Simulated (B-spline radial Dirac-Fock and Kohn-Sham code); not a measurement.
# What relativity does to the binding energies of Fr⁶⁵⁺

System: francium as Fr⁶⁵⁺, [Ar] 3d4.

Both columns are ΔSCF binding energies of the configuration average from a radial B-spline solver: non-relativistic Hartree-Fock with a point nucleus, and Dirac-Fock with a finite nucleus and the Coulomb interaction alone, averaged over the two j levels with weights 2j+1.

| shell | Hartree-Fock (eV) | Dirac-Fock (eV) | shift (eV) | shift (%) |
| --- | --- | --- | --- | --- |
| 1s | 94753.4 | 106659.9 | +11906.53 | +12.57 |
| 2s | 20143.5 | 23501.9 | +3358.49 | +16.67 |
| 2p | 19620.6 | 20836.3 | +1215.63 | +6.20 |
| 3s | 7943.5 | 8932.9 | +989.37 | +12.46 |
| 3p | 7710.1 | 8139.0 | +428.96 | +5.56 |
| 3d | 7362.0 | 7415.1 | +53.09 | +0.72 |

Relativity binds 1s, 2s, 2p, 3s, 3p, 3d more strongly, among those listed most of all 2s in relative terms.

Values without a named source are computed, but for edge energies of neutral atoms, which are taken from tables.
